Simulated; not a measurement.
Abridged output of a molecular run:

```
Functional definition: HF
  name "HF"
  cite "Fock, Z. Phys. 61, 126 (1930) doi:10.1007/BF01340294"
  parent pbe
  exchange = exact_x
  correlation = 0
1560 factors; integrals over basis functions are off by at most 9.1e-4 eV
mean field evaluation 1: about -61692.7053 eV, gradient 3.8e1 eV
mean field evaluation 2: about -61693.0187 eV, gradient 3.8e1 eV
mean field evaluation 4: about -61696.5888 eV, gradient 4.7e0 eV
mean field evaluation 8: about -61696.6518 eV, gradient 2.1e-1 eV
mean field -61696.65205255 eV, -2267.3101434384 hartree, gradient 2.0e-6 eV, S^2 0.000000; 0 other end points of the search recorded, 0 dependent functions left out
13 core orbitals not correlated: weight in the atoms' cores, before any rotation towards them, 1.000 or more for the frozen orbitals, at most 0.000 for the correlated occupied ones
reference -61696.65205255 eV, -2267.3101434384 hartree; 19, 19 occupied and 224, 224 virtual orbitals, 1560 factors
second order -26.51036304 eV of doubles, -0.00000000 eV of singles
cycle   1  -26.30379974 eV  change    2.1e-1 eV  update   1.2e-1
cycle   2  -27.09719649 eV  change   -7.9e-1 eV  update   3.7e-2
cycle   3  -27.24319042 eV  change   -1.5e-1 eV  update   1.8e-2
cycle   4  -27.23454788 eV  change    8.6e-3 eV  update   5.0e-3
cycle   5  -27.23555043 eV  change   -1.0e-3 eV  update   2.2e-3
cycle   6  -27.23698353 eV  change   -1.4e-3 eV  update   6.2e-4
cycle   7  -27.23688178 eV  change    1.0e-4 eV  update   2.5e-4
cycle   8  -27.23686238 eV  change    1.9e-5 eV  update   8.4e-5
cycle   9  -27.23689524 eV  change   -3.3e-5 eV  update   3.7e-5
perturbative correction -1.17856481 eV, -0.0433114578 hartree
Total energy: -61725.06751259 eV, -2268.3543923344 hartree
```

Its atoms:

```xyz
11

C    -1.217    2.036    0.415
C    -0.929    0.870    0.360
C    -0.527   -0.514    0.233
O    -1.189   -1.201   -0.817
Ge    1.456   -0.619    0.002
H    -1.485    3.064    0.477
H    -0.775   -1.055    1.150
H    -1.168   -0.639   -1.598
H     1.790    0.028   -1.352
H     2.175    0.128    1.137
H     1.869   -2.099   -0.007
```

Q: Which basis set was used?
A. def2-TZVPPD
B. def2-TZVPP
C. def2-SVP
D. cc-pV(D+d)Z

A: B. It gives 256 functions.

Q: Write the keys of the input that set method, charge and spin (a neutral closed shell needs none for the last two).

A: 
```yaml
correlation: {method: ccsd_t}
```

Wall time of a run on this molecule (11 atoms): CCSD(T)/def2-TZVPP single point, 4.1 min. It ran on 4 threads of Arm Neoverse V1. The host was shared, so the time is rough. The program was a development build.
